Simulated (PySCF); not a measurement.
Job file and geometry (Å, from GFN2-xTB) of an NMR shielding run on SMILES C#C[C@@H]1[BH][GeH2][CH2]C1, C₅H₉BGe, PySCF, GIAO PBE0/pcSseg-1 NMR shielding, non-relativistic, gas phase; density fitting, a coarse starting grid and PySCF grid level 2 are the driver's defaults:

```
$ OMP_NUM_THREADS=1 python probes_run.py task.json out

{"job": {"kind": "nmr", "xc": "PBE0", "basis": "pcSseg-1"}, "charge": 0, "multiplicity": 1}
C      2.554774     0.088346    -0.010820
C      1.534420    -0.486496    -0.291249
C      0.256033    -1.085753    -0.642695
B      0.111899     0.201828    -1.525363
Ge    -0.894017     1.495185    -0.359537
C     -0.873967     0.234661     1.182626
C     -0.686995    -1.152559     0.566773
H      3.473823     0.522881     0.253519
H      0.411792    -2.069515    -1.086981
H      0.539670     0.274141    -2.607399
H     -0.367147     2.841028     0.065671
H     -2.327194     1.815735    -0.708470
H     -1.763721     0.255287     1.809854
H     -0.021812     0.465118     1.825298
H     -0.305801    -1.861480     1.307994
H     -1.649356    -1.529465     0.209367
```

Problem. What does the program print?

Solution. 
```
coarse grid: 60744 points
cycle   1  E = -2296.8411842618  dE =  2.556e-01  |g| = 8.961e-01  |ddm| = 3.815e+00
cycle   2  E = -2296.8158415458  dE =  2.534e-02  |g| = 9.020e-01  |ddm| = 1.044e+00
cycle   3  E = -2296.9083349872  dE = -9.249e-02  |g| = 1.493e-01  |ddm| = 6.643e-01
cycle   4  E = -2296.9113386592  dE = -3.004e-03  |g| = 9.528e-02  |ddm| = 1.747e-01
cycle   5  E = -2296.9134571367  dE = -2.118e-03  |g| = 1.765e-02  |ddm| = 7.523e-02
cycle   6  E = -2296.9135395063  dE = -8.237e-05  |g| = 4.373e-03  |ddm| = 1.944e-02
cycle   7  E = -2296.9135437471  dE = -4.241e-06  |g| = 6.615e-04  |ddm| = 4.706e-03
final grid: 128640 points
cycle   8  E = -2296.9135485056  dE = -6.835e-08  |g| = 6.883e-04  |ddm| = 2.879e-03
cycle   9  E = -2296.9135484684  dE =  3.721e-08  |g| = 8.605e-04  |ddm| = 1.483e-03
cycle  10  E = -2296.9135485985  dE = -1.302e-07  |g| = 1.435e-04  |ddm| = 7.512e-04
cycle  11  E = -2296.9135486032  dE = -4.670e-09  |g| = 4.937e-05  |ddm| = 1.410e-04
cycle  12  E = -2296.9135486038  dE = -5.957e-10  |g| = 4.779e-06  |ddm| = 4.120e-05
converged SCF energy = -2296.9135486038

GIAO shielding tensors (ppm)
atom      isotropic    diamagn.    paramagn.     s11        s22        s33       span
  0 C       82.367     257.418    -175.051    -16.916     29.723    234.294    251.210
  1 C      111.545     267.740    -156.195     -1.128     48.887    286.875    288.003
  2 C      142.657     251.446    -108.789    127.177    135.909    164.887     37.710
  3 B       43.295     192.020    -148.725    -32.005     31.809    130.082    162.087
  4 Ge    1553.049    2754.905   -1201.856   1429.681   1536.515   1692.952    263.271
  5 C      180.043     249.032     -68.989    165.836    176.862    197.432     31.596
  6 C      153.360     244.982     -91.622    129.493    161.125    169.462     39.970
  7 H       29.422      33.635      -4.213     23.816     24.600     39.849     16.034
  8 H       27.960      28.174      -0.214     22.347     26.252     35.281     12.935
  9 H       24.919      29.079      -4.160     20.827     26.342     27.589      6.762
 10 H       27.890      29.209      -1.319     21.402     22.258     40.010     18.608
 11 H       28.092      29.175      -1.083     20.958     22.816     40.502     19.544
 12 H       30.463      29.701       0.762     24.690     27.837     38.862     14.172
 13 H       30.700      30.849      -0.150     26.291     27.581     38.226     11.935
 14 H       29.072      29.305      -0.233     23.373     27.253     36.590     13.217
 15 H       29.991      30.212      -0.221     24.615     27.738     37.619     13.003
```

Relativistic effects, spin–orbit coupling among them, are left out; they matter for Ge and for the light atoms bonded to it.

Size and cost of the density-fitted run: 188 basis functions, 53 s wall time on 1 thread of an Arm Neoverse N1, shared host.
